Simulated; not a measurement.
Values are calculated unless marked as measured or tabulated.
Exchange energies: the exact (Fock) value of the Kohn-Sham orbitals and density-functional approximations, as 100 (|E| - |E exact|)/|E exact|, negative where the magnitude is too small. Species: Zr4+ [Kr]; Po4+ [Hg]; La3+ [Xe]; Cs+ [Xe]. Code: a radial shooting solver on a logarithmic mesh with Libxc functionals. Model: non-relativistic Kohn-Sham, PBE, spin-polarised, spherical densities, point nucleus. Every spin shell is full or empty, so the densities are truly spherical. Functionals are evaluated on that one density, not self-consistently.

| functional | Zr4+ | Po4+ | La3+ | Cs+ |
|---|---|---|---|---|
| exact (hartree) | -109.439 | -372.051 | -193.720 | -183.955 |
| LDA | -5.39 | -3.75 | -4.63 | -4.69 |
| PBE | -0.46 | -0.36 | -0.43 | -0.44 |
| RPBE | -0.22 | -0.24 | -0.25 | -0.26 |
| PW91 | -0.03 | +0.02 | -0.01 | -0.02 |
| OPTX | +0.95 | +1.94 | +1.35 | +1.30 |
| SOGGA | -2.51 | -1.79 | -2.19 | -2.22 |
| G96 | +0.31 | +0.45 | +0.36 | +0.34 |
| revTPSS | -0.88 | -0.92 | -0.94 | -0.95 |
| SCAN | +0.22 | +0.03 | +0.13 | +0.14 |
| TASK | -2.36 | -1.79 | -2.18 | -2.20 |
| MVS | +0.03 | +0.06 | +0.05 | +0.05 |

Cost: 4 timed runs behind this needed 0.17 to 0.27 s of wall time each, on one thread of Arm Neoverse V2. The hosts were shared with other jobs.
